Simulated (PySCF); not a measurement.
## Two probes of the same atoms: core binding energy and nuclear shielding

Compound: C₆H₁₂O.
Atom-mapped SMILES: `[CH3:1][O:2]/[CH:3]=[CH:4]\[CH:5]([CH3:6])[CH3:7]`

Binding energies: PySCF, delta-SCF UKS SCAN, pcX-2 on the ionised atom, pcseg-1 elsewhere, spin-free X2C. Shieldings: GIAO CAM-B3LYP/pcSseg-1, non-relativistic, same geometry.

```
atom  isotropic shielding (ppm)
  C1                      123.7
  C3                       29.5
  C4                       59.1
  C5                      157.2
  C6                      157.0
```

Question: What are the C 1s binding energies of these atoms?

Answer: 
```csv
atom,environment,C 1s (eV),isotropic shielding (ppm)
C4,alkene CH carbon,289.53,59.1
C6,methyl carbon,290.14,157.0
C5,allylic carbon,290.32,157.2
C3,vinylic carbon bearing oxygen,291.43,29.5
C1,methoxy carbon,292.45,123.7
```

Question: Among the listed atoms, is the one with the highest binding energy also the least shielded?

Answer: No. The highest binding energy is at C1 (292.45 eV, shielding 123.7 ppm), the lowest shielding at C3 (29.5 ppm, 291.43 eV).

By binding energy: C4 < C6 < C5 < C3 < C1. By shielding: C3 < C4 < C1 < C6 ≈ C5.

Of atoms equivalent by bonding only the ionised one is listed; its partners' own values can differ in this conformer. Geometry: PBE0-D3(BJ)/def2-SVP, one conformer, isolated molecule.

The values belong to the conformer `[CH3:1][O:2]/[CH:3]=[CH:4]\[CH:5]([CH3:6])[CH3:7]`: C1–O2–C3–C4 -171°, C3–C4–C5–C6 119°.

Of two timed runs behind this (inputs of 19 atoms), the shorter needed 28 s of wall time and the longer 74 s, on one thread (processor not recorded). Of these: CAM-B3LYP/pcSseg-1 NMR shielding, 28 s.
